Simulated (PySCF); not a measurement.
Isomers of C8H4F2O2, mass 170.018 u with the commonest isotopes. Method: PBE0/pcSseg-1 in PySCF (dipole) on a GFN2-xTB geometry, gas phase. One conformer each, none proved a minimum here; rigid rotors.

Question: Order these by rotational constant B, largest first.
A. `[O:1]=[C:2]([F:3])[c:4]1[cH:5][cH:6][cH:7][c:8]([C:9](=[O:10])[F:11])[cH:12]1` with O1–C2–C4–C5 0°, C7–C8–C9–O10 0°
B. `[O:1]=[C:2]([F:3])[c:4]1[cH:5][cH:6][cH:7][cH:8][c:9]1[C:10](=[O:11])[F:12]` with O1–C2–C4–C5 34°, C8–C9–C10–O11 34°
C. `[O:1]=[C:2]([F:3])[c:4]1[cH:5][cH:6][c:7]([C:8](=[O:9])[F:10])[cH:11][cH:12]1` with O1–C2–C4–C5 180°, C6–C7–C8–O9 0°

Answer: B (1027 MHz), A (592.8 MHz), C (451.5 MHz).

Question: Order these by radius of gyration √(Σ m r²/M), smallest first.
A. `[O:1]=[C:2]([F:3])[c:4]1[cH:5][cH:6][cH:7][c:8]([C:9](=[O:10])[F:11])[cH:12]1` with O1–C2–C4–C5 0°, C7–C8–C9–O10 0°
B. `[O:1]=[C:2]([F:3])[c:4]1[cH:5][cH:6][c:7]([C:8](=[O:9])[F:10])[cH:11][cH:12]1` with O1–C2–C4–C5 180°, C6–C7–C8–O9 0°
C. `[O:1]=[C:2]([F:3])[c:4]1[cH:5][cH:6][cH:7][cH:8][c:9]1[C:10](=[O:11])[F:12]` with O1–C2–C4–C5 34°, C8–C9–C10–O11 34° (1,2-benzenedicarbonyl difluoride)

Answer: C (2.272 Å), A (2.586 Å), B (2.758 Å).

Question: Order these by dipole moment, largest first.
A. `[O:1]=[C:2]([F:3])[c:4]1[cH:5][cH:6][c:7]([C:8](=[O:9])[F:10])[cH:11][cH:12]1` with O1–C2–C4–C5 180°, C6–C7–C8–O9 0°
B. `[O:1]=[C:2]([F:3])[c:4]1[cH:5][cH:6][cH:7][c:8]([C:9](=[O:10])[F:11])[cH:12]1` with O1–C2–C4–C5 0°, C7–C8–C9–O10 0°
C. `[O:1]=[C:2]([F:3])[c:4]1[cH:5][cH:6][cH:7][cH:8][c:9]1[C:10](=[O:11])[F:12]` with O1–C2–C4–C5 34°, C8–C9–C10–O11 34° (1,2-benzenedicarbonyl difluoride)

Answer: C (5.56 D), B (2.81 D), A (0.00 D).

```csv
SMILES,point group,Ia (u·Å²),Ib (u·Å²),Ic (u·Å²),κ,μa (D),μb (D),μc (D)
O=C(F)c1ccc(C(=O)F)cc1,C2h,173.55,1119.31,1292.85,-0.95,0.00,0.00,0.00
O=C(F)c1ccccc1C(=O)F,C2,421.32,492.32,841.97,0.42,5.56,0.00,0.00
O=C(F)c1cccc(C(=O)F)c1,C2v,284.75,852.55,1137.30,-0.78,0.00,2.81,0.00
```

Time and hardware: 3 timed runs behind this (PBE0/pcSseg-1 NMR shielding; inputs of 16 atoms) needed 39 s to 3.2 min of wall time each, on one thread of Arm Neoverse V2 (where recorded). Some hosts were shared with other jobs, which can slow a run.
